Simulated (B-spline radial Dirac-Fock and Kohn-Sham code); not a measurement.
X-ray emission lines of Hs⁹⁴⁺

System: the Hs⁹⁴⁺ ion, [Ne] 3s2 3p2 (predicted ground configuration).

The computed values come from a B-spline atomic structure program: Dirac-Fock (average of configuration) total-energy differences with a finite nucleus, the Breit interaction including its frequency dependence, and self-energy and vacuum-polarisation corrections. A line energy is the difference of two single-hole energies; the list is a selection of electric-dipole transitions between resolved j subshells. The model has no electron correlation.

```tsv
line	energy (keV)	wavelength (Å)
Kα1	148.651	0.083406
Kα2	139.733	0.088729
Lη	25.906	0.47860
Lℓ	16.988	0.72982
```
